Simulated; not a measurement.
Reactions of CH$_{3}$GaO$_{2}$ (`O=[C](O)[GaH2]`).

Calculated with an electronic-structure code (gas phase, PBE0-D4/def2-TZVP geometries, no zero-point term in ΔE). CBS: MP2 limit from def2 TZ/QZ plus the TZ coupled-cluster correction, frozen cores. This one scheme is used for every species, atoms too. No spin–orbit coupling; open shells (•) take unrestricted orbitals. Spin–orbit coupling would lower the free atoms: a little for C, O; clearly for Ga. For Ga outer-core shells are correlated without core-valence functions, so the limit isn't a true one: a few kJ/mol of doubt a bond, and 10 to 20 or more in all where bonds break to atoms. Scalar relativity is left out up to krypton. Each species was taken in one conformer, which may not be the lowest. Close contacts that the SMILES don't draw, and that count in the energies: Ga···S 2.53 Å in `S[PH][GaH2]`.

(1) Order these by ΔE at CCSD(T)/CBS, lowest first. (Best estimate.)
A. `O=[C](O)[GaH2]` + CH₃SH → `CSC(=O)O` + `[GaH3]`
B. `O=[C](O)[GaH2]` + `PP` → `P[PH][GaH2]` + `O=CO`
C. `O=[C](O)[GaH2]` → C• + Ga• + 3 H• + 2 O•
D. `O=[C](O)[GaH2]` + `PS` → `S[PH][GaH2]` + `O=CO`
E. `O=[C](O)[GaH2]` → `[GaH3]` + `O=C=O`
F. `O=[C](O)[GaH2]` + H₂S → `O=[C](S)[GaH2]` + H₂O
G. `O=[C](O)[GaH2]` + `C=C=N` → `N=C=[CH][GaH2]` + `O=CO`
H. `O=[C](O)[GaH2]` + CH₃SH → `C[S][GaH2]` + `O=CO`

Largest T1 diagnostic: 0.018, for `O=C=O`.

## Answers

(1) H (-26.3 kcal/mol), D (-17.7 kcal/mol), B (-15.1 kcal/mol), G (-12.0 kcal/mol), E (-2.4 kcal/mol), A (+2.4 kcal/mol), F (+7.2 kcal/mol), C (+585.4 kcal/mol).

Wall times of runs on species here (3 to 9 atoms): PBE0-D4/def2-TZVP relaxation (16 runs), 0.6 s to 2 min each; PBE0-D4/def2-TZVP vibrational analysis (15 runs), 0.8 s to 3.2 min each. They ran on 2 to 4 threads of various AMD EPYC, Arm Neoverse and Intel Xeon processors (where recorded). Some hosts were shared, so the times are rough. The program was a development build.
